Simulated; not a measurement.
The numbers below are computed, except where a source is named.
Correlation energies from several functionals, in hartree. Species: B+ [He] 2s2; Rf4+ [Rn] 5f14. Level of theory: non-relativistic Kohn-Sham, exchange-only PBE, spin-polarised, spherical densities, point nucleus (a radial shooting solver on a logarithmic mesh with Libxc functionals). Every spin shell is full or empty, so the densities are truly spherical. Functionals are evaluated on that one density, not self-consistently.

functional,B+,Rf4+
PW92,-0.25182,-11.042
Wigner,-0.19338,-5.4699
Chachiyo,-0.24619,-10.934
PBE,-0.091258,-6.6512
PW91,-0.10216,-7.1159
AM05,-0.22066,-10.469
r2SCAN,-0.091192,-6.7066
Tao-Mo,-0.070082,-6.5355

Cost: of two timed runs behind this, the shorter took 0.06 s of wall time and the longer 0.3 s, on one thread (processor not recorded).
